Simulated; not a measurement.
The radon ion Rn3+, 83 electrons, occupied as [Hg] 6p3. All-electron calculation, scalar-relativistic Kohn-Sham, BLYP, spin-polarised, spherical densities, finite nucleus; open shells are filled with parallel spins first (spin-orbit coupling, left out, can overturn this in heavy ions); Fermi nuclear charge, rms radius 5.6915 fm. Program: a radial shooting solver on a logarithmic mesh with Libxc functionals.

Unscreened Slater integrals over Kohn-Sham orbitals (eV). They are taken over the spin-up orbitals.

F0(6p,6p): 11.352
F2(6p,6p): 6.2684
F0(6p,6s): 12.321
G1(6p,6s): 7.8055
F0(6p,5d): 13.778
F2(6p,5d): 4.6308
G1(6p,5d): 1.5935
G3(6p,5d): 1.4464
F0(6p,5p): 14.143
F2(6p,5p): 3.7798
G0(6p,5p): 0.66006
G2(6p,5p): 0.90460
F0(6s,6s): 13.743
F0(6s,5d): 16.149
G2(6s,5d): 3.1200
F0(6s,5p): 16.725
G1(6s,5p): 1.4002
F0(5d,5d): 22.839
F2(5d,5d): 12.061
F4(5d,5d): 8.1394
F0(5d,5p): 25.007
F2(5d,5p): 12.894
G1(5d,5p): 15.911
G3(5d,5p): 9.9734
F0(5p,5p): 28.089
F2(5p,5p): 15.170

Derived for the open shells (J is the average intra-shell exchange parameter used in DFT+U). 6p: J = F2/5 = 1.254 eV.

The calculation behind this needed 0.4 s on one thread (processor not recorded).
